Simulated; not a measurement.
Species: the mendelevium ion Md+. Configuration: [Xe] 4f14 5d10 5f13 6s1 6p6 7s1 6f1 (not the ground configuration).

Calculated with a radial shooting solver on a logarithmic mesh with Libxc functionals: scalar-relativistic Kohn-Sham, BLYP, spin-polarised, spherical densities, finite nucleus; open shells are filled with parallel spins first (spin-orbit coupling, left out, can overturn this in heavy ions); Fermi nuclear charge, rms radius 5.89 fm (estimated from 0.836 A^(1/3) + 0.57 fm).

Energy parts (hartree):
total: -35606.9612
kinetic: 43748.6632
electron-nucleus: -91815.1951
Hartree: 13021.2106
exchange-correlation: -561.6400

Orbitals (lengths in bohr, moments of r in powers of bohr; <r^-3> diverges for s and p1/2):
orbital  occ.  eigenvalue (hartree)   <1/r>      <r>   <r^-3>       <r^4>
1s up       1             -5374.169   146.7  0.01181        -   1.170e-07
1s down     1             -5374.164   146.7  0.01181        -   1.170e-07
2s up       1             -1043.286   34.66  0.04950        -  0.00001524
2s down     1             -1043.283   34.66  0.04950        -  0.00001524
2p up       3             -834.8326   27.27  0.04750    71470  0.00001546
2p down     3             -834.8302   27.27  0.04750    71470  0.00001546
3s up       1             -271.4132   12.64   0.1281        -   0.0005362
3s down     1             -271.4055   12.64   0.1281        -   0.0005362
3p up       3             -214.7500   10.60   0.1346    18000   0.0006936
3p down     3             -214.7419   10.60   0.1346    18000   0.0006935
3d up       5             -172.4899   9.713   0.1231     1817   0.0005438
3d down     5             -172.4831   9.713   0.1231     1817   0.0005438
4s up       1             -73.12444   5.542   0.2748        -     0.01035
4s down     1             -73.11754   5.542   0.2748        -     0.01035
4p up       3             -54.68972   4.740   0.3003     4968     0.01517
4p down     3             -54.68306   4.740   0.3003     4968     0.01517
4d up       5             -38.58783   4.272   0.3102    465.5     0.01860
4d down     5             -38.58043   4.273   0.3102    465.6     0.01859
4f up       7             -22.40586   3.933   0.2995    107.7     0.01867
4f down     7             -22.39663   3.933   0.2995    107.7     0.01866
5s up       1             -17.30961   2.572   0.5561        -      0.1666
5s down     1             -17.28731   2.573   0.5559        -      0.1663
5p up       3             -11.37926   2.176   0.6322     1293      0.2860
5p down     3             -11.35193   2.178   0.6318     1295      0.2850
5d up       5              -5.84485   1.828   0.7296    101.9      0.5484
5d down     5              -5.81025   1.831   0.7286    102.2      0.5457
5f up       7              -0.83067   1.270    1.048    12.63       3.766
5f down     6              -0.78753   1.270    1.050    12.67       3.849
6s up       1              -2.90091   1.092    1.218        -       3.950
6s down     0              -2.85110   1.090    1.221        -       3.990
6p up       3              -1.52171  0.8392    1.540    198.1       10.72
6p down     3              -1.48142  0.8348    1.546    195.1       10.91
6d up       0              -0.45120  0.5107    2.477    6.677       86.45
6d down     0              -0.42338  0.5065    2.494    6.489       88.88
6f up       1              -0.08944  0.1463    8.029  0.05621        8209
7s up       1              -0.53635  0.4060    3.086        -       164.9
7s down     0              -0.51037  0.4043    3.100        -       167.6
7p up       0              -0.30921  0.2994    4.172    23.42       569.9

The highest occupied level is 6f up at -2.434 eV. The configuration is held as typed, so some empty levels lie below it. The density falls to 0.001 e/bohr^3 at r = 4.32 bohr. The spin density at the nucleus is 4266 e/bohr^3 (1s 12, 2s 3, 3s -4, 4s 5, 5s -16, 6s 3778, 7s 488).

Time and hardware: the run behind this took 0.52 s of wall time on one thread (processor not recorded).
